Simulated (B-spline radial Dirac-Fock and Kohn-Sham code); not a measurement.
**Cross section and asymmetry of the 6s subshell of Cf⁵⁺**

System: californium as Cf⁵⁺ in the configuration [Rn] 5f7. The computed 6s threshold is 126.6 eV; without correlation, outer thresholds are uncertain by 1 to 2 eV. With an open shell the threshold is an average over the terms of the final ion.

Input file task.json (cfg lists n, l and occupation; rrms is the nuclear radius in fm):

```json
{"items": [{
  "Z": 98,
  "q": 5,
  "cfg": [[1, 0, 2], [2, 0, 2], [2, 1, 6], [3, 0, 2], [3, 1, 6], [3, 2, 10], [4, 0, 2], [4, 1, 6], [4, 2, 10], [4, 3, 14], [5, 0, 2], [5, 1, 6], [5, 2, 10], [5, 3, 7], [6, 0, 2], [6, 1, 6]],
  "A": 251,
  "rrms": 5.8435,
  "do": ["binding", "quiet", "photo", "scan"],
  "hv": [60, 150, 200, 211.0, 353.0, 800, 1253.6, 1486.9, 2770.0, 4000, 5414.7, 38100.0, 46400.0, 59000.0, 60700.0, 104000.0]
}]}
```

Launch: `python xray_run.py task.json out`

The computed values come from an atomic code on a B-spline grid: Dirac-Hartree-Slater photoionisation with all multipoles and Dirac-Fock thresholds. Interchannel coupling and autoionising resonances are not included, so magnitudes near threshold are approximate.

| kinetic energy (eV) | σ (Mb) | β |
| --- | --- | --- |
| 1.5 | 0.0799 | -0.78 |
| 1.9 | 0.0795 | -0.77 |
| 2.3 | 0.0790 | -0.77 |
| 2.9 | 0.0785 | -0.77 |
| 3.7 | 0.0777 | -0.76 |
| 4.6 | 0.0768 | -0.75 |
| 5.7 | 0.0757 | -0.74 |
| 7.2 | 0.0743 | -0.73 |
| 9.0 | 0.0726 | -0.72 |
| 11.2 | 0.0702 | -0.70 |
| 14.0 | 0.0673 | -0.70 |
| 17.5 | 0.0649 | -0.70 |
| 21.9 | 0.0628 | -0.64 |
| 27.4 | 0.0592 | -0.59 |
| 34.2 | 0.0558 | -0.51 |
| 42.8 | 0.0516 | -0.42 |
| 53.5 | 0.0472 | -0.31 |
| 66.9 | 0.0427 | -0.18 |
| 83.7 | 0.0381 | -0.05 |
| 104.7 | 0.0334 | 0.10 |
| 130.9 | 0.0291 | 0.25 |
| 163.6 | 0.0252 | 0.40 |
| 204.6 | 0.0216 | 0.57 |
| 255.8 | 0.0183 | 0.73 |
| 319.9 | 0.0151 | 0.87 |
| 400.0 | 0.0121 | 0.99 |

The cross section shows no minimum in this range. It is largest at the lowest energy, 0.0799 Mb. β ranges from -0.78 (at 1.5 eV) to 0.99.
